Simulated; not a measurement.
Reactions of H3MoNO2S (`[NH2][Mo](=[O])([OH])=[S]`).

Program: an electronic-structure code. Geometries: PBE0-D4/def2-TZVP. ΔE: electronic, gas phase. CBS: MP2 limit from def2 TZ/QZ plus the TZ coupled-cluster correction, frozen cores. This one scheme is used for every species. Elements past krypton have def2 core potentials. For Mo outer-core shells are correlated without core-valence functions, which leaves a few kJ/mol of doubt a bond. Each species was taken in one conformer, which may not be the lowest.

| reaction | MP2/CBS(def2) (kJ/mol) | CCSD/CBS(def2) (kJ/mol) | CCSD(T)/CBS(def2) (kJ/mol) |
| --- | --- | --- | --- |
| `[NH2][Mo](=[O])([OH])=[S]` + NH₃ → `[NH2][Mo]([NH2])(=[O])=[S]` + H₂O | 23 | 25 | 25 |
| `[NH2][Mo](=[O])([OH])=[S]` + H–F → `[NH2][Mo](=[O])([F])=[S]` + H₂O | -24 | -27 | -26 |
| `[NH2][Mo](=[O])([OH])=[S]` + H₂O → `[O]=[Mo]([OH])([OH])=[S]` + NH₃ | -10 | -11 | -12 |
| `[NH2][Mo](=[O])([OH])=[S]` + HCl → `[O]=[Mo]([OH])(=[S])[Cl]` + NH₃ | -79 | -57 | -60 |
| `[NH2][Mo](=[O])([OH])=[S]` + CH₄ → `[CH3][Mo](=[O])([OH])=[S]` + NH₃ | 79 | 70 | 73 |
| `[NH2][Mo](=[O])([OH])=[S]` + CH₄ → `[CH3][Mo]([NH2])(=[O])=[S]` + H₂O | 92 | 86 | 89 |
| `[NH2][Mo](=[O])([OH])=[S]` + HCl → `[NH2][Mo](=[O])(=[S])[Cl]` + H₂O | -70 | -46 | -49 |
| `[NH2][Mo](=[O])([OH])=[S]` + H–F → `[O]=[Mo]([OH])([F])=[S]` + NH₃ | -31 | -36 | -35 |

Largest T1 diagnostic: 0.025, for `[O]=[Mo]([OH])([OH])=[S]`, so its coupled-cluster energy is less sure.

Wall-clock times of runs on species here: PBE0-D4/def2-TZVP vibrational analysis (14 runs), 0.8 s to 2.9 min each. They ran on 2 to 4 threads of various AMD EPYC, Arm Neoverse and Intel Xeon processors (where recorded), plus one NVIDIA H100 GPU for one of the runs. Some shared hosts and GPUs; development build.
